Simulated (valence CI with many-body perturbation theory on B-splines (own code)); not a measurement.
## Questions on Ac58+

Calculated by relativistic CI+MBPT: three valence electrons over a frozen Dirac-Fock core [Ar] 3d10, a basis of 11 s, 11 p, 10 d, 8 f, 5 g, 2 h functions for each j, with the one-electron correlation potential Σ1, the two-electron term Σ2, the three-electron term Σ3, Breit, model QED; selected CI, second order for the rest, scaled by the run's own slope (own B-spline code, finite nucleus).

The last digits are not significant, and no measured levels were compared; by estimate large intervals hold to a few tenths of a per cent, small ones and those within an open d or f shell to about a per cent.

Levels are named by their leading jj configuration (3d3/2^4 stands for four electrons in 3d with j = 3/2), which in mixed levels can hold well under half, so a name can repeat and another be missing.

Rates and lifetimes use the calculated energies. Strong lines usually hold to 10 to 20 %, long lifetimes can be off by a factor of two.

(1) What is the ground level?

(2) Name the longest-lived excited levels whose lifetime is computed, and their main decay.

(3) What is the ionisation energy?

(4) Where does the other parity begin?

(5) How well does LS coupling describe the low levels?

Results:

(1) (4s^2 4p1/2) J=1/2, composition 100 % 4s2 4p 2P°, g = 0.654.

(2) (4s 4p3/2 4d5/2) J=9/2 at 905.6 eV lives 11.4 ns, mostly by M1 to (4s 4p1/2 4d5/2) J=7/2; (4s^2 4p3/2) J=3/2 at 264.0 eV lives 4.79 ns, mostly by E1 to (4s 4p1/2^2) J=1/2.

(3) 3893.8 eV; NIST lists 3893 ± 6 eV (theoretical).

(4) At (4s 4p1/2^2) J=1/2, 138.3 eV.

(5) Among the lowest 20 levels the leading LS term, summed over configurations, holds 64 % on average. For single configurations the figures are 64 % in LS and 98 % in jj coupling. Terms mix most in the J = 3/2 level at 620.3 eV, where the leading one holds 32 %.

A run of the calculation behind this took 1.7 min of wall time on one thread of Arm Neoverse V1. The host was shared with other jobs.
